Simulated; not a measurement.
All-electron atom: Se6+ in [Ar] 3d10.

Method: scalar-relativistic Kohn-Sham, LB94 model potential, spin-polarised, spherical densities, finite nucleus; Fermi nuclear charge, rms radius 4.14 fm; computed with a radial shooting solver on a logarithmic mesh with Libxc functionals.

Energy parts (hartree):
kinetic: 2478.91358
electron-nucleus: -5752.88381
Hartree: 939.01307
(The LB94 potential has no energy functional, so no total or exchange-correlation energy is given.)

Orbitals (lengths in bohr, moments of r in powers of bohr):
orbital  occ.  eigenvalue (hartree)     <r^2>
1s          2             -466.5620  0.002604
2s          2             -63.50152   0.04494
2p          6             -56.43738   0.03551
3s          2             -11.55048    0.3795
3p          6              -9.33894    0.4052
3d         10              -5.67216    0.4652
4s          0              -3.78010     2.345
4p          0              -3.19034     2.789
4d          0              -2.29771     4.041
4f          0              -1.59549     6.150

The highest occupied level is 3d at -154.35 eV. The electron density at the nucleus is 4.022e+04 e/bohr^3 (large components only).

The calculation behind this took 6.1 s of wall time on one thread (processor not recorded).
